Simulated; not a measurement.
Harmonic frequencies (cm⁻¹) at PBE0-D4/def2-TZVP from the program: 79, 137, 146, 202, 301, 330, 498, 520, 617, 734, 856, 903, 918, 921, 942, 948, 1086, 1092, 1150, 1210, 1239, 1374, 1410, 1452, 1465, 1468, 1773, 2214, 2225, 2240, 2969, 2981, 3043, 3072, 3100, 3159.

Each molecule was computed in one conformer, which needn't be the lowest.

Problem. Which molecule is it?
A. `C=C[SiH2]CN`
B. `C/C=N/C[SiH3]`
C. `C/C=C/[SiH2]N`
D. `C=C[SiH2]NC`

Solution. B.

Wall times of runs on species here: PBE0-D4/def2-TZVP vibrational analysis (4 runs), 2 to 6.5 min each. They ran on 4 threads of various Arm Neoverse and Intel Xeon processors (where recorded). Some shared hosts; development build.
